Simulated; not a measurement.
Reaction (cleavage of the Si–Si bond): `CO[SiH](O)[SiH2]O` + H₂S → `CO[SiH](O)S` + `O[SiH3]`

Program: an electronic-structure code. Geometries: PBE0-D4/def2-TZVP. ΔE: electronic, gas phase. CCSD(T)/CBS adds triple-zeta CCSD(T) − MP2 to the extrapolated MP2 energy (def2 sets, frozen cores). This one scheme is used for every species. Functionals use def2-TZVPP. B3LYP here is the variant with VWN-RPA as its local correlation; programs differ in this. One conformer a species, not always the lowest.

```
             level  ΔE (kJ/mol)  difference from CCSD(T)/CBS
           PBE0-D4        -80.3                          7.4
           ωB97M-V        -91.1                         -3.4
              PBE0        -82.0                          5.7
             B3LYP        -83.8                          3.9
     HF/def2-TZVPP        -95.0                         -7.3
    MP2/def2-TZVPP        -96.0                         -8.3
SCS-MP2/def2-TZVPP        -93.4                         -5.7
SCS-MP2/def2-QZVPP        -94.4                         -6.7
      HF/CBS(def2)        -95.3                         -7.6
     MP2/CBS(def2)        -97.7                        -10.0
       CCSD(T)/CBS        -87.7                            0
```

Largest T1 diagnostic among the species: 0.012.

From PBE to PBE0 (25 % exact exchange), in def2-TZVPP and without D4, ΔE moves by −5.2 kJ/mol.

CCSD(T)/CBS has its own doubt, a few kJ/mol and more with outer-core shells, so smaller differences from it don't rank the levels.

Wall times of runs on species here (3 to 14 atoms): PBE0-D4/def2-TZVPP single point (4 runs), 0.25 to 3.6 s each on 2 to 4 threads, plus one NVIDIA H100 GPU for one of the runs; PBE0-D4/def2-TZVP relaxation (4 runs), 0.6 s to 2.1 min each on 2 to 4 threads, plus one NVIDIA H100 GPU for one of the runs. They ran on AMD EPYC 7R13 or Arm Neoverse V1 (where recorded). Some hosts and some GPUs were shared with other jobs. The program was a development build.
